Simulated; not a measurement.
The gradient vanishes at this geometry of [SbH4]− (point group C3v).

```xyz
5

Sb     0.0000     0.0000    -0.5220
H     -0.0001     0.0000     1.2053
H      1.9640     0.0000    -0.2278
H     -0.9820     1.7010    -0.2277
H     -0.9820    -1.7010    -0.2277
```
Charge -1, spin multiplicity 1.

**Question.** Minimum or saddle, according to PBE/def2-TZVPD with def2 ECPs, restricted?

**Answer.** Saddle of order 2, 423i, 423i cm⁻¹. Vibrational wavenumbers (cm⁻¹): 423i, 423i, 695, 838, 838, 982, 983, 1208, 1806. The lowest imaginary mode moves mainly H4, H5, H3. Stepping along it and relaxing lowers the energy by 15.4 kcal/mol: the bonds are kept, in a shape that is four-coordinate with largest angles of 161° and 99° (that point against this one: H–Sb 1.73/2.01 against 1.73/1.99 Å; sorted bond angles differing by up to 43°), and the point group is then C2v (minimum).
